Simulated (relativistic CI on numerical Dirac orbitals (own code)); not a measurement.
## Electric-dipole transitions in Rf26+

Computed by Dirac-Coulomb-Breit CI, KLI orbitals optimised for each configuration, model QED (radiative potential, 1s self-energy scaled to tabulated hydrogen-like ionisation energies), unscaled Slater integrals (own radial code, finite nucleus).

Configurations in the expansion (outside the closed core [Kr] 4d10 4f14): 5s2.5p6.5d10, 5s2.5p6.5d9.5f, 5s2.5p6.5d9.6s, 5s2.5p6.5d9.5g, 5s2.5p5.5d10.5f, 5s2.5p6.5d9.6p, 5s2.5p5.5d10.5g, 5s.5p6.5d10.5f, 5s2.5p6.5d9.6d, 5s2.5p5.5d10.6s. Double excitations out of closed p, d and f shells are left out; levels of such configurations are missing from the list, as are those of other unlisted configurations, and high levels can miss mixing partners.

```csv
λ vac (nm),Lower,Upper,A (s⁻¹),log gf,S velocity/length
4.3025,5s2.5p6.5d9.5f 1H°_5 [21],5s2.5p5.5d10.5f 3G_4 [90],2.78e+12,0.84,0.97
5.2454,5s2.5p6.5d10 1S_0 [1],5s2.5p6.5d9.6p 3D°_1 [29],2.90e+12,0.55,0.72
5.6367,5s2.5p6.5d10 1S_0 [1],5s2.5p6.5d9.5f 1P°_1 [27],6.97e+12,1.00,0.62
6.8567,5s2.5p6.5d9.5f 3D°_2 [5],5s2.5p5.5d10.5f 3F_2 [67],1.07e+12,0.58,0.79
6.9200,5s2.5p6.5d9.5f 1D°_2 [9],5s2.5p5.5d10.5f 3D_3 [71],8.39e+11,0.63,0.79
6.9543,5s2.5p6.5d9.5f 3F°_3 [6],5s2.5p6.5d9.5g 3G_3 [63],7.04e+11,0.55,0.80
6.9925,5s2.5p6.5d9.5f 3H°_6 [8],5s2.5p5.5d10.5f 3G_5 [65],5.02e+11,0.61,0.92
7.0199,5s2.5p6.5d9.5f 3F°_3 [6],5s2.5p6.5d9.5g 3G_4 [61],5.48e+11,0.56,0.89
7.0263,5s2.5p6.5d9.5f 3F°_4 [12],5s2.5p5.5d10.5f 3F_4 [70],7.10e+11,0.68,0.79
7.1352,5s2.5p6.5d9.5f 3F°_4 [12],5s2.5p5.5d10.5f 3G_5 [65],6.00e+11,0.70,0.85
7.1557,5s2.5p6.5d9.5f 3H°_4 [16],5s2.5p6.5d9.5g 3I_5 [79],1.09e+12,0.97,0.97
7.1641,5s2.5p6.5d9.5f 3G°_4 [7],5s2.5p6.5d9.5g 1H_5 [57],8.00e+11,0.83,0.96
7.1737,5s2.5p6.5d9.5f 3H°_5 [4],5s2.5p6.5d9.5g 3I_6 [55],1.07e+12,1.03,1.00
7.1970,5s2.5p6.5d9.6s 3D_3 [10],5s2.5p5.5d10.6s 3P°_2 [59],1.28e+12,0.70,0.76
7.3438,5s2.5p6.5d9.5f 3G°_4 [24],5s2.5p6.5d9.5g 3H_5 [83],1.02e+12,0.96,0.92
7.3519,5s2.5p6.5d9.5f 3H°_6 [8],5s2.5p6.5d9.5g 3I_7 [53],1.04e+12,1.10,1.00
7.3684,5s2.5p6.5d9.5f 3H°_5 [4],5s2.5p5.5d10.5f 3G_4 [47],4.34e+11,0.50,0.97
7.3721,5s2.5p6.5d9.5f 1H°_5 [21],5s2.5p6.5d9.5g 1I_6 [80],1.05e+12,1.05,0.97
7.3793,5s2.5p6.5d9.5f 3G°_5 [13],5s2.5p6.5d9.5g 3H_6 [58],9.47e+11,1.00,0.95
13.530,5s2.5p6.5d9.6s 3D_3 [10],5s2.5p6.5d9.6p 3F°_4 [30],2.22e+11,0.74,1.00
```

Terms are leading LS components. Brackets give the number of a level in order of energy, since labels repeat. The list gives strong lines, with weight on those to low levels. Levels whose partners in the same complex of configurations lie outside the list can be far off, and so can their lines. Rates are taken at the computed energies, electric ones in the length gauge. A velocity-to-length ratio far from 1 marks an uncertain rate.

At this charge energies of transitions that change n are usually good to better than 1 %, and those within a shell (Δn = 0) to a few per cent.

LS names give the leading component of a level, which can be under half, so a name can repeat, a term be missing and a line seem to break the LS rules.

The run behind this needed 1.6 s on one thread of Arm Neoverse N1. The host was shared, so the time is rough.
